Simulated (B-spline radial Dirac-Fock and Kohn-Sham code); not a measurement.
## Magnetic form factor of the 5f shell of Cm⁺

System: Cm⁺, [Rn] 5f6 7s2 7p1 (an excited configuration).

Method: Dirac-Fock orbitals of the configuration average with a finite nucleus. Computed with a B-spline atomic structure program. ⟨j_K⟩ is the integral of the 5f radial density with the spherical Bessel function j_K(4πsr), s = sin θ/λ.

```
s (Å⁻¹)     ⟨j0⟩     ⟨j2⟩    ⟨j4⟩    ⟨j6⟩
      0   1.0000   0.0000  0.0000  0.0000
   0.04   0.9817   0.0073  0.0000  0.0000
   0.05   0.9716   0.0113  0.0001  0.0000
   0.06   0.9594   0.0161  0.0001  0.0000
   0.08   0.9291   0.0278  0.0004  0.0000
    0.1   0.8917   0.0421  0.0009  0.0000
   0.13   0.8247   0.0669  0.0023  0.0001
   0.17   0.7209   0.1031  0.0060  0.0003
   0.22   0.5808   0.1469  0.0141  0.0010
   0.28   0.4176   0.1884  0.0287  0.0032
   0.36   0.2355   0.2163  0.0531  0.0090
   0.46   0.0834   0.2094  0.0829  0.0211
    0.6  -0.0101   0.1548  0.1077  0.0417
   0.77  -0.0215   0.0785  0.1060  0.0616
   0.98   0.0055   0.0184  0.0761  0.0687
   1.26   0.0259  -0.0046  0.0326  0.0549
```

Radial moments of the shell: ⟨r²⟩ = 1.566, ⟨r⁴⟩ = 4.650, ⟨r⁶⟩ = 24.69 in powers of bohr.
